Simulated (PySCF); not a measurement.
C3H8N, charge +1, triplet, at a GFN2-xTB geometry of the parent state (a state made from the parent by changing its charge; the spin is typed, not shown lowest); DF-M062X/def2-SVP (PySCF).

Here is a job for PySCF.
```python
from pyscf import gto, scf, dft

mol = gto.Mole()
mol.atom = '''
    C     1.82249360    0.42793691   -0.09666739
    C     0.55432697   -0.40737668    0.01411334
    N    -0.59535640    0.39768399   -0.06065427
    C    -1.83286018   -0.24865504    0.11188496
    H     2.70199571   -0.21038349   -0.06183143
    H     1.81986148    0.98100061   -1.03152042
    H     1.86845501    1.14159540    0.72112510
    H     0.53618423   -1.16596861   -0.79256862
    H     0.56416073   -0.99443760    0.95295569
    H    -2.37126942    0.24233126    0.93137094
    H    -1.77197261   -1.32823517    0.31270060
    H    -2.44368277   -0.08112148   -0.78363751
'''
mol.basis = 'def2-svp'
mol.charge = 1
mol.spin = 2
mol.verbose = 4
mol.build()

mf = dft.ROKS(mol)
mf.xc = 'm062x'
mf = mf.density_fit(auxbasis='def2-universal-jkfit')
mf.kernel()
mf.analyze()
```

The log (banner, timings and long lists left out):

```
PySCF version 2.14.0

[INPUT] verbose = 4
[INPUT] num. atoms = 12
[INPUT] num. electrons = 32
[INPUT] charge = 1
[INPUT] spin (= nelec alpha-beta = 2S) = 2
[INPUT] symmetry False subgroup None
[INPUT] Mole.unit = angstrom
[INPUT] Symbol           X                Y                Z      unit          X                Y                Z       unit  Magmom
[INPUT]  1 C      1.822493600000   0.427936910000  -0.096667390000 AA    3.444013767773   0.808683558493  -0.182674892277 Bohr   0.0
[INPUT]  2 C      0.554326970000  -0.407376680000   0.014113340000 AA    1.047526156760  -0.769830354735   0.026670347303 Bohr   0.0
[INPUT]  3 N     -0.595356400000   0.397683990000  -0.060654270000 AA   -1.125060542507   0.751513825224  -0.114619958585 Bohr   0.0
[INPUT]  4 C     -1.832860180000  -0.248655040000   0.111884960000 AA   -3.463603764821  -0.469889925093   0.211431931858 Bohr   0.0
[INPUT]  5 H      2.701995710000  -0.210383490000  -0.061831430000 AA    5.106031881650  -0.397567177230  -0.116844468590 Bohr   0.0
[INPUT]  6 H      1.819861480000   0.981000610000  -1.031520420000 AA    3.439039781846   1.853822480931  -1.949291085696 Bohr   0.0
[INPUT]  7 H      1.868455010000   1.141595400000   0.721125100000 AA    3.530868244971   2.157302651063   1.362728940550 Bohr   0.0
[INPUT]  8 H      0.536184230000  -1.165968610000  -0.792568620000 AA    1.013241347011  -2.203361342740  -1.497737626724 Bohr   0.0
[INPUT]  9 H      0.564160730000  -0.994437600000   0.952955690000 AA    1.066109269935  -1.879214711970   1.800825262946 Bohr   0.0
[INPUT] 10 H     -2.371269420000   0.242331260000   0.931370940000 AA   -4.481049771356   0.457939712821   1.760035996979 Bohr   0.0
[INPUT] 11 H     -1.771972610000  -1.328235170000   0.312700600000 AA   -3.348542933131  -2.510000700315   0.590918492987 Bohr   0.0
[INPUT] 12 H     -2.443682770000  -0.081121480000  -0.783637510000 AA   -4.617891170619  -0.153297380019  -1.480860274836 Bohr   0.0

nuclear repulsion = 125.305737205423
number of shells = 48
number of NR pGTOs = 152
number of NR cGTOs = 96
basis = def2-svp
ecp = {}

******** <class 'pyscf.df.df_jk.DFROKS'> ********
method = DFROKS
initial guess = minao
damping factor = 0
level_shift factor = 0
DIIS = <class 'pyscf.scf.diis.CDIIS'>
diis_start_cycle = 1
diis_space = 8
diis_damp = 0
SCF conv_tol = 1e-09
SCF conv_tol_grad = None
SCF max_cycles = 50
direct_scf = False
num. doubly occ = 15  num. singly occ = 2
XC library pyscf.dft.libxc version 7.1.2
    S. Lehtola, C. Steigemann, M. J. T. Oliveira, and M. A. L. Marques,  SoftwareX 7, 1–5 (2018)
XC functionals = m062x
    Y. Zhao and D. G. Truhlar,  Theor. Chem. Acc. 120, 215 (2008)
    Y. Zhao and D. G. Truhlar,  Theor. Chem. Acc. 120, 215 (2008)
radial grids:
    Treutler-Ahlrichs [JCP 102, 346 (1995); DOI:10.1063/1.469408] (M4) radial grids

becke partition: Becke, JCP 88, 2547 (1988); DOI:10.1063/1.454033
pruning grids: <function nwchem_prune>
grids dens level: 3
symmetrized grids: False
atomic radii adjust function: <function treutler_atomic_radii_adjust>
small_rho_cutoff = 0
Set gradient conv threshold to 3.16228e-05
tot grids = 134720
******** <class 'pyscf.df.df.DF'> ********
auxbasis = def2-universal-jkfit
init E= -173.927013487888
  HOMO = -0.202379504956526  LUMO = 0.058431417833499  gap/eV = 7.09703
cycle= 1 E= -173.17836793123  delta_E= 0.749  |g|= 0.413  |ddm|= 2.29
  HOMO = -0.568746523228414  LUMO = -0.119237859630248  gap/eV = 12.23175
cycle= 2 E= -172.813604846292  delta_E= 0.365  |g|= 1.01  |ddm|= 1.16
  HOMO = -0.434766397312873  LUMO = -0.0962533100224214  gap/eV = 9.21141
cycle= 3 E= -173.226716463625  delta_E= -0.413  |g|= 0.226  |ddm|= 0.985
  HOMO = -0.438496877988319  LUMO = -0.0857854143303123  gap/eV = 9.59777
cycle= 4 E= -173.239197703881  delta_E= -0.0125  |g|= 0.112  |ddm|= 0.126
  HOMO = -0.451297574957194  LUMO = -0.0885240160194694  gap/eV = 9.87157
cycle= 5 E= -173.242446653394  delta_E= -0.00325  |g|= 0.0616  |ddm|= 0.0766
  HOMO = -0.459536188734166  LUMO = -0.0895749119943789  gap/eV = 10.06716
cycle= 6 E= -173.243643169453  delta_E= -0.0012  |g|= 0.0221  |ddm|= 0.0482
  HOMO = -0.461789127811986  LUMO = -0.0898403434669626  gap/eV = 10.12124
cycle= 7 E= -173.243800316513  delta_E= -0.000157  |g|= 0.00417  |ddm|= 0.0195
  HOMO = -0.462399681646803  LUMO = -0.0899250505433504  gap/eV = 10.13555
cycle= 8 E= -173.24380707799  delta_E= -6.76e-06  |g|= 0.000663  |ddm|= 0.00426
  HOMO = -0.462454406186201  LUMO = -0.0899043253972946  gap/eV = 10.13760
cycle= 9 E= -173.243807274783  delta_E= -1.97e-07  |g|= 0.000226  |ddm|= 0.000735
  HOMO = -0.462433446604354  LUMO = -0.0899119058654154  gap/eV = 10.13683
cycle= 10 E= -173.243807295741  delta_E= -2.1e-08  |g|= 9.74e-05  |ddm|= 0.000204
  HOMO = -0.462443134904072  LUMO = -0.0899077259773402  gap/eV = 10.13720
cycle= 11 E= -173.2438073003  delta_E= -4.56e-09  |g|= 1.83e-05  |ddm|= 0.00012
  HOMO = -0.462443032885274  LUMO = -0.0899078194564638  gap/eV = 10.13720
cycle= 12 E= -173.243807300591  delta_E= -2.9e-10  |g|= 7.68e-06  |ddm|= 3.85e-05
  HOMO = -0.462445643217479  LUMO = -0.0899075590446361  gap/eV = 10.13728
Extra cycle  E= -173.243807300601  delta_E= -1e-11  |g|= 7.58e-06  |ddm|= 1.74e-05
converged SCF energy = -173.243807300601
**** SCF Summaries ****
Total Energy =                        -173.243807300600764
Nuclear Repulsion Energy =             125.305737205422901
One-electron Energy =                 -472.252369736203377
Two-electron Energy =                  173.702825230179712
Two-electron Coulomb Energy =          199.407755134792666
DFT Exchange-Correlation Energy =      -25.704929904612946
HOMO-LUMO gap [eV] =                    10.137277615578469
**** MO energy ****
                Roothaan           | alpha              | beta
MO #1   energy= -15.1281698722617  | -15.1397773616966  | -15.1165623828559  occ= 2
MO #2   energy= -10.8243033414758  | -10.8247593228034  | -10.8238473601517  occ= 2
MO #3   energy= -10.8239195834407  | -10.8243464230747  | -10.8234927438082  occ= 2
MO #4   energy= -10.7330589925305  | -10.7332020549021  | -10.7329159301574  occ= 2
MO #5   energy= -1.29542830073057  | -1.32848528372834  | -1.26237120975718  occ= 2
MO #6   energy= -1.08382737482345  | -1.0925151706023   | -1.07513957898225  occ= 2
MO #7   energy= -0.966724437806521 | -0.975665493683847 | -0.957783315704932 occ= 2
MO #8   energy= -0.8869798819594   | -0.904611176095435 | -0.869348588601791 occ= 2
MO #9   energy= -0.798927602228906 | -0.813581208350866 | -0.78427397514577  occ= 2
MO #10  energy= -0.782375232793608 | -0.802172081679568 | -0.762578653773829 occ= 2
MO #11  energy= -0.74900034097777  | -0.761639368352221 | -0.736361285988953 occ= 2
MO #12  energy= -0.7113829275097   | -0.720379923320968 | -0.70238592801504  occ= 2
MO #13  energy= -0.644891095206675 | -0.652110836618819 | -0.637671288487357 occ= 2
MO #14  energy= -0.635683229446708 | -0.637753090116192 | -0.633613730960593 occ= 2
MO #15  energy= -0.617374970348132 | -0.621519964376558 | -0.613230047326287 occ= 2
MO #16  energy= -0.533772550973667 | -0.708387764227996 | -0.359156728436312 occ= 1
MO #17  energy= -0.462445643217479 | -0.622457933549392 | -0.302432513621388 occ= 1
MO #18  energy= -0.0899075590446361 | -0.0870396637369126 | -0.092775482729515 occ= 0
MO #19  energy= -0.0558966741314553 | -0.0548385105320687 | -0.0569548397610194 occ= 0
MO #20  energy= -0.0391286902125438 | -0.0382980918089492 | -0.039959300133417 occ= 0
MO #21  energy= -0.0347465864591174 | -0.0341827090935514 | -0.0353104691383985 occ= 0
MO #22  energy= -0.014941316704919 | -0.0144612259374925 | -0.0154214405025666 occ= 0
MO #23  energy= -0.00802181405291069 | -0.011349426865478 | -0.00469423887335872 occ= 0
MO #24  energy= 0.00547186983113601 | 0.00491832036574453 | 0.0060254192128898 occ= 0
MO #25  energy= 0.0229114042036267 | 0.0234413218912434 | 0.0223814831773332 occ= 0
 ** Mulliken pop on meta-lowdin orthogonal AOs  **
 ** Mulliken pop  **
 ** Mulliken atomic charges  **
charge of    0C =     -0.28758
charge of    1C =     -0.07952
charge of    2N =      0.26786
charge of    3C =     -0.20447
charge of    4H =      0.14442
charge of    5H =      0.13113
charge of    6H =      0.13099
charge of    7H =      0.17266
charge of    8H =      0.17222
charge of    9H =      0.18409
charge of   10H =      0.18438
charge of   11H =      0.18381

WARN: System has nonzero charge 1; the dipole moment is origin-dependent.
Location of origin: [0. 0. 0.]

Dipole moment(X, Y, Z, Debye): -2.24109, -1.13038,  0.21642
```
